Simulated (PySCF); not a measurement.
PySCF was given this input:
```python
from pyscf import gto, scf

mol = gto.Mole()
mol.atom = '''
    Si   -1.05846784    0.09179922    0.22155758
    P     1.09953350   -0.07240592   -0.33991659
    H    -1.78374110   -0.88506019   -0.58934952
    H    -1.47836332    1.45493704   -0.09998404
    H    -1.30634760   -0.17269873    1.64099048
    H     1.32050240   -1.26744102    0.31993206
    H     1.57349692    0.67116259    0.72535376
'''
mol.basis = 'sto-3g'
mol.charge = 1
mol.spin = 3
mol.verbose = 5
mol.build()

mf = scf.UHF(mol)
mf.kernel()
mf.analyze()
```

Q: What does this run give for the total energy, <S^2>, HOMO energy, number of basis functions, nuclear repulsion energy?

A: 
The total energy is -624.8277 Eh, the <S^2> is 3.754 and the HOMO energy is -7.39 eV. The number of basis functions comes out as 23. The nuclear repulsion energy is 91.4630 Eh.

These values belong to the state on which the SCF converged, which isn't shown to be the lowest.
